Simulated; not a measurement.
```yaml
crystal:
  periodic: [false, false, false]
  atoms:
    - {symbol: F, position_ang: [-0.001908, -1.449365, 1.281001]}
    - {symbol: C, position_ang: [0.475081, -0.426283, 0.462204]}
    - {symbol: O, position_ang: [0.404319, -0.603333, -0.830784]}
    - {symbol: Si, position_ang: [-0.362779, 0.834788, -0.468459]}
    - {symbol: H, position_ang: [1.436887, -0.333089, 1.114347]}
    - {symbol: H, position_ang: [-2.044752, 0.548736, -0.847347]}
    - {symbol: H, position_ang: [0.161908, 2.094878, -0.996062]}
basis:
  gaussian: {orbitals: cc-pVTZ}
hamiltonian: {xc: {name: r2SCAN}, dispersion: d3bjatm}
relax: {f_tol: 0.001, max_steps: 1}
output: {forces: true}
```

```sh
$ dft run in.yaml --threads 2 --pin off --events-out ev --progress --plain --max-ram 4352MiB
```

It prints (some lines left out):

```
Functional definition: r2SCAN
932 factors; their error is unknown
mean field evaluation 1: about -13719.1347 eV, gradient 5.4e1 eV
mean field evaluation 2: about -13689.3263 eV, gradient 1.3e2 eV
mean field evaluation 4: about -13724.3050 eV, gradient 1.1e1 eV
mean field evaluation 8: about -13724.4923 eV, gradient 2.3e-1 eV
mean field evaluation 16: about -13724.4468 eV, gradient 4.6e-4 eV
mean field -13724.44684067 eV, -504.3641186306 hartree, gradient 2.4e-5 eV, S^2 0.000000; 0 other end points of the search recorded, 0 dependent functions left out
reference -13724.44685034 eV, -504.3641189860 hartree; 20, 20 occupied and 146, 146 virtual orbitals, 932 factors
relax step   1: F+E_penalty+E_count = -13724.47523837 eV  Δ(F+E_penalty+E_count) = +0.000e0 eV  max|allowed force component| = 6.217e0 eV/Å  Δτ_max = 0.0000 Å  (30 SCF iters, accepted)
Error: geometry relaxation did not converge after 1 steps: max|allowed force component| = 6.22e0 eV/Å (threshold 1.0e-3). Raise `relax.max_steps` over both its present limit and 1, loosen `relax.f_tol`, or start from a geometry closer to equilibrium. Where this run's directory can be resumed (`checkpoint.write`), a resume goes on for up to `relax.max_steps` more
```

In this input the relaxation is allowed too few steps for its threshold. The calculation stopped without meeting its thresholds.

The run that failed lasted 3.9 s of wall time on 2 threads of Arm Neoverse V1. The host was shared with other jobs. The program was a development build.
